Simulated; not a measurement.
Cl2H2SSn, SMILES `[SH][SnH]([Cl])[Cl]`. Charge 0, multiplicity 1. Sn: def2 effective core potential.

```xyz
6

S     0.170    1.876   -0.485
Sn   -0.304   -0.388    0.059
Cl    1.557   -1.314    1.080
Cl   -2.014   -0.307    1.608
H     1.347    1.545   -1.046
H    -0.755   -1.413   -1.216
```

(1) List the harmonic frequencies (cm⁻¹, unscaled) at PBE0-D4/def2-TZVP. (An estimate is asked.)

(2) Is this a minimum?

(3) Give the ideal-gas thermochemistry at 298.15 K and 1 bar (rigid rotor, harmonic oscillator; point group C1, symmetry number 1).

(4) And at 400, 500, 600, 800 and 1000 K?

(5) Rotational constants (cm⁻¹)?

## Answers

(1) The program gave: 40, 103, 124, 127, 365, 379, 386, 548, 566, 725, 1974, 2701.

(2) Yes, all 12 modes are real.

(3) Zero-point energy 48.1 kJ/mol; H(298) − E = 69.6 kJ/mol; entropy 378.1 J/(mol·K), of which translation 176.3, rotation 121.5, vibration 80.3; G(298) − E = -43.1 kJ/mol. Modes under 100 cm⁻¹ are hindered rotations or soft bends, so the harmonic entropy is rough.

(4) 
```
T (K)  H − E (kJ/mol)  S (J/mol/K)  G − E (kJ/mol)
  400            80.0        407.9           -83.2
  500            90.7        431.8          -125.2
  600           101.8        452.0          -169.4
  800           124.9        485.2          -263.3
 1000           148.8        511.8          -363.0
```

(5) 0.059, 0.05698, 0.03417.

Wall times of runs on this molecule (6 atoms): PBE0-D4/def2-TZVP relaxation, 45 s; PBE0-D4/def2-TZVP vibrational analysis, 50 s. They ran on one NVIDIA H100 GPU, with 2 threads of AMD EPYC 7R13. The hosts and some GPUs were shared, so the times are rough. The program was a development build.
